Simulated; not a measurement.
`CB(C)[SiH2]Cl` + `CC(C)C` → `CB(C)[SiH3]` + `CC(C)(C)Cl`  (formal exchange of groups at the Si–Cl bond)

Program: an electronic-structure code. Geometries: PBE0-D4/def2-TZVP. ΔE: electronic, gas phase. CCSD(T)/CBS adds triple-zeta CCSD(T) − MP2 to the extrapolated MP2 energy (def2 sets, frozen cores). DFT in def2-TZVPP. One conformer a species, not always the lowest.

Is it downhill or uphill in electronic energy at CCSD(T)/CBS, and by how much? (Best estimate.)

The calculation gave: Uphill: ΔE = +32.4 kcal/mol.

What do these levels give: PBE-D4, r2SCAN-D4, ωB97M-V, B2PLYP, PBE, HF/CBS(def2)? (Best estimate.)

Computed: PBE-D4 31.8, r2SCAN-D4 32.7, ωB97M-V 32.8, B2PLYP 33.2, PBE 32.3, HF/CBS(def2) 35.6 kcal/mol.

Largest T1 diagnostic among the species: 0.011.

The D4 term adds −0.9 kcal/mol with B3LYP and −0.4 kcal/mol with PBE0; it sums over pairs of atoms, weighted by their polarisabilities, and B3LYP, whose exchange is more repulsive, gets the larger term. In def2-TZVPP, CCSD(T) changes the Hartree–Fock value by −3.7 kcal/mol (the triples alone add −0.9 kcal/mol) and MP2 changes it by −2.9 kcal/mol. From PBE to PBE0 (25 % exact exchange), in def2-TZVPP and without D4, ΔE moves by +1.1 kcal/mol.

B3LYP here is the variant with VWN-RPA as its local correlation; programs differ in this.

Wall times of runs on species here (13 to 14 atoms): PBE-D4/def2-TZVPP single point (4 runs), 1.5 to 3.3 s each; CCSD(T)/def2-TZVPP single point (4 runs), 37 s to 4.1 min each. They ran on 4 threads of various Arm Neoverse and Intel Xeon processors. The hosts were shared, so the times are rough. The program was a development build.
